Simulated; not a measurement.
Reactions of CH$_{6}$O$_{3}$Si$_{2}$, SMILES `O[Si]1(O[SiH3])CO1`.

Isolated molecules relaxed with PBE0-D4/def2-TZVP; ΔE leaves out vibrations. CBS: MP2 limit from def2 TZ/QZ plus the TZ coupled-cluster correction, frozen cores. This one scheme is used for every species, atoms too. Functionals use def2-TZVPP. B3LYP here is the variant with VWN-RPA as its local correlation; programs differ in this. No spin–orbit coupling; open shells (•) take unrestricted orbitals. Spin–orbit coupling would lower the free atoms: a little for C, O, Si. Each species was taken in one conformer, which may not be the lowest.

| reaction | B2PLYP (eV) | B3LYP-D4 (eV) |
| --- | --- | --- |
| `O[Si]1(O[SiH3])CO1` → `O=C(O)O[SiH2][SiH3]` | 2.16 | 2.02 |
| `O[Si]1(O[SiH3])CO1` + H–F → `O[Si]1(F)CO1` + `O[SiH3]` | -0.21 | -0.15 |
| `O[Si]1(O[SiH3])CO1` + HCl → `[SiH3]O[Si]1(Cl)CO1` + H₂O | 0.15 | 0.12 |
| `O[Si]1(O[SiH3])CO1` + `O[SiH2]F` → `F[SiH2]O[SiH3]` + `O[Si]1(O)CO1` | -0.01 | 0.01 |
| `O[Si]1(O[SiH3])CO1` → `O=CO[SiH2][SiH2]O` | 1.25 | 1.12 |
| `O[Si]1(O[SiH3])CO1` + `OC[SiH2]S` → `[SiH3]OC[SiH2]S` + `O[Si]1(O)CO1` | 0.15 | 0.15 |
| `O[Si]1(O[SiH3])CO1` + `C=NC=N` → `C=N/C=N/[SiH3]` + `O[Si]1(O)CO1` | 0.65 | 0.66 |
| `O[Si]1(O[SiH3])CO1` → C• + 6 H• + 3 O• + 2 Si• | 47.47 | 47.80 |
| `O[Si]1(O[SiH3])CO1` + `CCB(O)S` → `O[Si]1(S)CO1` + `CCB(O)O[SiH3]` | -0.04 | -0.06 |
| `O[Si]1(O[SiH3])CO1` + HCl → `O[Si]1(Cl)CO1` + `O[SiH3]` | 0.30 | 0.33 |

Give the CCSD(T)/CBS values in the same order. (An estimate is asked.)

The calculation gave: 2.29, -0.12, 0.10, 0.00, 1.35, 0.16, 0.67, 48.27, -0.03, 0.32 eV.

Largest T1 diagnostic: 0.015, for `O=CO[SiH2][SiH2]O`.

Wall times of runs on species here (2 to 15 atoms): PBE0-D4/def2-TZVPP single point (20 runs), 0.15 to 22 s each on 2 to 4 threads, plus one NVIDIA H100 GPU for 4 of the runs; PBE0-D4/def2-TZVP vibrational analysis (13 runs), 0.8 s to 4.9 min each on 2 to 4 threads. They ran on various AMD EPYC and Arm Neoverse processors (where recorded). Some hosts and some GPUs were shared with other jobs. The program was a development build.
